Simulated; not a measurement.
The selenium ion Se+, configuration [Ar] 3d10 4s2 4p3. Method: Dirac Kohn-Sham, OLYP, spin-unpolarised, spherical densities, finite nucleus; open shells fill j = l - 1/2 first; Fermi nuclear charge, rms radius 4.14 fm; computed with a radial shooting solver on a logarithmic mesh with Libxc functionals.

Unscreened Slater integrals over Kohn-Sham orbitals (cm^-1). Large and small components are both included.

integral,value
"F0(4p3/2,4p3/2)",92962
"F2(4p3/2,4p3/2)",48486
"F0(4p3/2,4p1/2)",93786
"G2(4p3/2,4p1/2)",48883
"F0(4p3/2,4s1/2)",101560
"G1(4p3/2,4s1/2)",66525
"F0(4p3/2,3d5/2)",121610
"F2(4p3/2,3d5/2)",23936
"G1(4p3/2,3d5/2)",8113.8
"G3(4p3/2,3d5/2)",7320.5
"F0(4p1/2,4p1/2)",94636
"F0(4p1/2,4s1/2)",102670
"G1(4p1/2,4s1/2)",67966
"F0(4p1/2,3d5/2)",123620
"G3(4p1/2,3d5/2)",7658.6
"F0(4s1/2,4s1/2)",113360
"F0(4s1/2,3d5/2)",144690
"G2(4s1/2,3d5/2)",12626
"F0(3d5/2,3d5/2)",321050
"F2(3d5/2,3d5/2)",152460
"F4(3d5/2,3d5/2)",95659

The run behind this needed 0.09 s on one thread of Arm Neoverse V2. The host was shared, so the time is rough.
